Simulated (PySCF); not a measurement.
**Structure elucidation problem**

An unknown has the formula C7H10. Its calculated NMR data are:

¹H NMR (400 MHz, computed): δ 5.46 (m, 1H), 5.37 (m, 1H), 5.14 (m, 1H), 2.46 (m, 2H), 2.46 (m, 2H), 1.86 (m, 3H).

¹³C{¹H} NMR (computed): δ 160.4 (C), 148.9 (C), 132.3 (CH), 116.1 (CH2), 28.4 (CH2), 27.7 (CH2), 16.3 (CH3).

PySCF calculation with PBE0-D3(BJ)/def2-SVP structure, shieldings: GIAO CAM-B3LYP/pcSseg-1 and couplings computed with B3LYP/pcJ-1 (without the spin–dipole term); gas phase, a single conformation, relativity neglected, rapidly exchanging positions averaged.

Shifts are taken against calculated references (same method and geometry level): TMS for ¹H, ¹³C.

Q: Which candidate is it?
A. C=CC(C=C)=CC
B. C=C1CC/C1=C/C
C. CC1=CCC=CC1
D. C=C1CC/C1=C\C

A: B. 

- Rings plus π bonds: 3 (1 ring in the answer).
- 7 carbon signals for 7 carbons: no two carbons are equivalent.
- Carbon types of the structure: 2 × C, 1 × CH, 3 × CH2, 1 × CH3, which accounts for all hydrogens.
- δC 160.4, 148.9: fully substituted alkene carbon; the olefinic region.
- δC 132.3: alkene CH; an sp2 carbon of a C=C bond.
- δC 116.1: terminal =CH2 carbon; as expected for a trigonal carbon in a double bond.
- δC 28.4, 27.7: allylic sp3 CH2; aliphatic region, no heteroatom directly attached.
- δC 16.3: allylic methyl carbon; saturated and bonded to C and H only.

The others: C=CC(C=C)=CC would give 8 signals for carbon-bound and other non-exchanging H, not 6; C=C1CC/C1=C\C has carbons computed at 159.8, 150.0, 126.1, 110.0, 28.2, 25.8, 15.3; CC1=CCC=CC1 has carbons computed at 141.6, 135.1, 134.8, 129.2, 32.8, 29.6, 25.6, with a different DEPT pattern.

Multiplet labels drop couplings under 1 Hz and merge nearly equal ones. Couplings among chemically equivalent protons are left out too, so labels in AA′BB′ or AA′XX′ sets are apparent multiplicities. Unscaled 3J(H,H) at this level run about 10 % above measured values. Shifts are as computed, not scaled to solution data. Of 1211 compounds with measured shifts, 218 miss one by over three times the rms of a fit or turn the order of signals round; such compounds aren't used in these exercises.

Wall times with 17 atoms in the input: CAM-B3LYP/pcSseg-1 NMR shielding (4 runs), 21 to 25 s each; B3LYP/pcJ-1 indirect spin-spin coupling, 72 s. They ran on one thread (processor not recorded). The times give a sense of scale, and aren't a controlled comparison.
